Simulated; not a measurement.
Reactions of `C=CC#N`.

Isolated molecules relaxed with PBE0-D4/def2-TZVP; ΔE leaves out vibrations. CCSD(T)/CBS adds triple-zeta CCSD(T) − MP2 to the extrapolated MP2 energy (def2 sets, frozen cores). This one scheme is used for every species. DFT in def2-TZVPP. B3LYP here is the variant with VWN-RPA as its local correlation; programs differ in this. For Se outer-core shells are correlated without core-valence functions, which leaves a few kJ/mol of doubt a bond. Scalar relativity is left out up to krypton. Each species was taken in one conformer, which may not be the lowest.

```tsv
reaction	B3LYP-D4 (kcal/mol)	CCSD(T)/CBS(def2) (kcal/mol)
`C=CC#N` + CH₄ → acetonitrile + ethylene	3.8	2.8
`C=CC#N` + `N[SiH3]` → `C=CN[SiH3]` + `C#N`	8.6	8.8
`C=CC#N` + `O[SiH2][SeH]` → `C=C[Se][SiH2]O` + `C#N`	9.6	8.1
`C=CC#N` + `NC(F)[SiH3]` → `N#CC(N)(F)[SiH3]` + ethylene	7.1	6.3
```

Largest T1 diagnostic: 0.014, for `C#N`.

Wall-clock times of runs on species here: PBE0-D4/def2-TZVP vibrational analysis (9 runs), 1.7 s to 2.5 min each. They ran on 2 to 4 threads of various AMD EPYC, Arm Neoverse and Intel Xeon processors (where recorded), plus one NVIDIA H100 GPU for one of the runs. Some shared hosts and GPUs; development build.
